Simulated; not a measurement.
Results of a calculation; reference values are marked as such.
As3+, configuration [Ne] 3s2 3p5.75 3d10 4s2 4p0.25 (fractional occupations, a model configuration).

Code: a radial shooting solver on a logarithmic mesh with Libxc functionals. Model: Dirac Kohn-Sham, PBE, spin-unpolarised, spherical densities, point nucleus; open shells are shared between the two j in proportion to 2j + 1.

Energy parts (Ry):
total: -4515.32205
kinetic: 4617.43156
electron-nucleus: -10817.81603
Hartree: 1850.25102
exchange-correlation: -165.18860

Orbitals (lengths in bohr, moments of r in powers of bohr; <r^-3> diverges for s and p1/2; r(max) is where P^2 peaks; r(90%) holds 90 % of the orbital's charge):
| orbital | occ. | eigenvalue (Ry) | r(max) | <r^4> | r(90%) | <r^-3> |
|---|---|---|---|---|---|---|
| 1s1/2 | 2 | -864.0494 | 0.02973 | 0.00001999 | 0.0813 | - |
| 2s1/2 | 2 | -112.0763 | 0.1701 | 0.004065 | 0.314 | - |
| 2p1/2 | 2 | -100.4464 | 0.1342 | 0.002834 | 0.286 | - |
| 2p3/2 | 4 | -97.75732 | 0.1372 | 0.003038 | 0.291 | 1065 |
| 3s1/2 | 2 | -16.75817 | 0.5213 | 0.2695 | 0.891 | - |
| 3p1/2 | 1.91667 | -12.84367 | 0.5147 | 0.3223 | 0.931 | - |
| 3p3/2 | 3.83333 | -12.47188 | 0.5232 | 0.3447 | 0.947 | 148.5 |
| 3d3/2 | 4 | -5.76701 | 0.4735 | 0.6787 | 1.10 | 17.65 |
| 3d5/2 | 6 | -5.71220 | 0.4762 | 0.6963 | 1.11 | 17.13 |
| 4s1/2 | 2 | -3.33750 | 1.520 | 17.22 | 2.52 | - |
| 4p1/2 | 0.0833333 | -2.49744 | 1.714 | 30.44 | 2.92 | - |
| 4p3/2 | 0.166667 | -2.46138 | 1.738 | 31.96 | 2.95 | 14.53 |

The highest occupied level is 4p3/2 at -33.489 eV. The density falls to 0.001 e/bohr^3 at r = 3.21 bohr.

The calculation behind this needed 0.11 s of wall time on one thread (processor not recorded).
